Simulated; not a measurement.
The numbers below are computed, except where a source is named.
Md14+, configuration [Hg] 5f6 6p1 (the NIST ground configuration).

Level of theory: Dirac Kohn-Sham, PBE, spin-unpolarised, spherical densities, finite nucleus; open shells fill j = l - 1/2 first; Fermi nuclear charge, rms radius 5.89 fm (estimated from 0.836 A^(1/3) + 0.57 fm) (a radial shooting solver on a logarithmic mesh with Libxc functionals).

Energy parts (eV):
total: -972910.28
kinetic: 1261789.89
electron-nucleus: -2553665.57
Hartree: 334236.19
exchange-correlation: -15270.79

Orbitals (lengths in bohr, moments of r in powers of bohr):
orbital,occ.,eigenvalue (eV),<r^2>
1s1/2,2,-146034.6,0.0001990
2s1/2,2,-28510.95,0.002882
2p1/2,2,-27637.71,0.001934
2p3/2,4,-21479.59,0.003089
3s1/2,2,-7603.556,0.01874
3p1/2,2,-7193.288,0.01663
3p3/2,4,-5739.996,0.02264
3d3/2,4,-5094.295,0.01678
3d5/2,6,-4817.291,0.01835
4s1/2,2,-2232.305,0.08520
4p1/2,2,-2039.899,0.08383
4p3/2,4,-1642.947,0.1092
4d3/2,4,-1339.437,0.1060
4d5/2,6,-1269.304,0.1136
4f5/2,6,-869.7300,0.1019
4f7/2,8,-850.0865,0.1054
5s1/2,2,-715.1571,0.3422
5p1/2,2,-634.4305,0.3618
5p3/2,4,-528.2723,0.4651
5d3/2,4,-408.4186,0.5399
5d5/2,6,-392.0069,0.5762
5f5/2,6,-252.8694,0.8054
5f7/2,0,-249.5716,0.8285
6s1/2,2,-292.2100,1.292
6p1/2,1,-261.9745,1.437
6p3/2,0,-233.1973,1.780
6d3/2,0,-189.7750,2.240
6d5/2,0,-185.3684,2.350
6f5/2,0,-136.9483,3.458
6f7/2,0,-135.9570,3.514
7s1/2,0,-160.8074,3.801
7p1/2,0,-147.3950,4.224
7p3/2,0,-135.3741,4.957

The highest occupied level is 5f5/2 at -252.87 eV. For comparison, the ionisation energy in NIST's Atomic Spectra Database is 282 eV (theoretical). In exact Kohn-Sham theory the highest level is minus the ionisation energy, but local and semilocal functionals leave it too shallow, through self-interaction and a potential that decays too fast; potentials with the right tail come closer.

Beside tabulated values, note that spin-unpolarised runs miss the spin-polarisation part of the exchange energy of open shells.

The calculation behind this took 0.27 s of wall time on one thread (processor not recorded).
